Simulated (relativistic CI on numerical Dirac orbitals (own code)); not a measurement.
# Sensitivity of the levels of Sg LX to α and to the nuclear radius

These numbers are calculated, not measured: Dirac-Coulomb-Breit CI, separate exchange-only KLI orbitals for each configuration, derivatives by finite differences, unscaled Slater integrals, QED left out (own radial code, finite nucleus).

CI space (outside the closed core [Ar] 3d10): 4s²4p⁶4d¹⁰4f, 4s²4p⁶4d⁹4f², 4s²4p⁵4d¹⁰4f², 4s²4p⁶4d¹⁰5s, 4s²4p⁶4d¹⁰5p, 4s4p⁶4d¹⁰4f², 4s²4p⁶4d⁹4f5s, 4s²4p⁶4d¹⁰5d. Levels of other configurations are missing.

With x = (α/α₀)² − 1 an excitation energy changes as ω = ω₀ + qx; K = 2q/ω₀ is the relative enhancement. Terms are leading LS components, so labels can repeat. The field-shift factor is F = δν/δ⟨r²⟩ for the transition from the lowest level.

Lowest level 4s²4p⁶4d¹⁰4f ²F°5/2.

```
              Level  ω₀ (cm⁻¹)  q (cm⁻¹)       K  F (GHz/fm²)
4s²4p⁶4d¹⁰4f ²F°7/2     277748    259200    1.87         63.6
 4s²4p⁶4d⁹4f² ⁴F5/2    2857016     29840  0.0209          310
 4s²4p⁶4d⁹4f² ⁴F3/2    2860215     40230  0.0281          311
 4s²4p⁶4d⁹4f² ⁴G7/2    2892031     32250  0.0223          312
4s²4p⁶4d⁹4f² ²K13/2    2908165     18710  0.0129          312
 4s²4p⁶4d⁹4f² ⁴H9/2    2928855     24800  0.0169          312
 4s²4p⁶4d⁹4f² ²D5/2    2943441     34480  0.0234          316
4s²4p⁶4d⁹4f² ⁴I11/2    2946115     21840  0.0148          313
 4s²4p⁶4d⁹4f² ⁴D3/2    2980393     40030  0.0269          317
 4s²4p⁶4d⁹4f² ⁴G7/2    2981841     29240  0.0196          316
 4s²4p⁶4d⁹4f² ⁴P1/2    3005840     41290  0.0275          314
 4s²4p⁶4d⁹4f² ²H9/2    3013541     27300  0.0181          317
 4s²4p⁶4d⁹4f² ⁴F7/2    3121269    285100   0.183          373
 4s²4p⁶4d⁹4f² ²D5/2    3124466     51560   0.033          325
4s²4p⁶4d⁹4f² ⁴K15/2    3153190    275400   0.175          374
 4s²4p⁶4d⁹4f² ⁴F9/2    3154540    290200   0.184          375
 4s²4p⁶4d⁹4f² ⁴F5/2    3160489    288900   0.183          374
4s²4p⁶4d⁹4f² ⁴H11/2    3176718    281400   0.177          373
 4s²4p⁶4d⁹4f² ²G7/2    3182473    287400   0.181          376
4s²4p⁶4d⁹4f² ⁴H13/2    3189400    278300   0.175          374
 4s²4p⁶4d⁹4f² ²H9/2    3207468    282000   0.176          377
4s²4p⁶4d⁹4f² ²L17/2    3211143    276800   0.172          377
 4s²4p⁶4d⁹4f² ⁴D5/2    3212069    287200   0.179          377
```

At this charge energies of transitions that change n are usually good to better than 1 %, and those within a shell (Δn = 0) to a few per cent.
